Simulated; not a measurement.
Redistribution: C3H4F4O + C3HF5O → C3H5F3O + C3F6O

Gas-phase species: C3H4F4O `FCOC(F)C(F)F`, singlet; C3HF5O `FC(F)C1(F)OC1(F)F`, singlet; C3H5F3O `COC(F)C(F)F`, singlet; C3F6O `FC(F)(F)C1(F)OC1(F)F`, singlet. The partners trade F for H; both sit on C, so the bond types are kept.

Shapes, held fixed at every level: PBE0-D4/def2-TZVP. Flexible molecules stand in one conformer, not always the lowest. Programs: an electronic-structure code. The zero-point and thermal change to 298 K, harmonic and unscaled (PBE0-D4/def2-TZVP), is -4.2 kJ/mol.

(1) Estimate ΔH(298 K) of this reaction.

## Answers

(1) MP2/def2-TZVPP gives ΔH(298 K) = -20.6 kJ/mol; the levels span -30.8 to -16.5. The median of the levels is -21.7. No measured value is set beside it here. 

```csv
level,kind,ΔH(298 K) (kJ/mol)
HF/def2-SVP,Hartree–Fock,-21.7
HF/def2-TZVPP,Hartree–Fock,-16.5
r2SCAN-D4/def2-TZVPP,meta-GGA,-26.1
BHLYP-D4/def2-TZVPP,global hybrid,-17.8
PBE0-D4/def2-TZVPP,global hybrid,-21.7
wB97M-V/def2-TZVPP,range-separated hybrid,-22.3
CCSD/def2-SVP,coupled cluster or CI,-30.8
MP2/def2-TZVPP,perturbation theory,-20.6
```

Cost: 28 timed runs behind this (inputs of 10 to 12 atoms) took 1.4 s to 5.7 min of wall time each (median 7.3 s), on 3 to 8 threads of Arm Neoverse V1 or Arm Neoverse V2 (where recorded), plus one NVIDIA H100 GPU for 14 of the runs. Some hosts and some GPUs were shared, so the times are rough. The program was a development build.
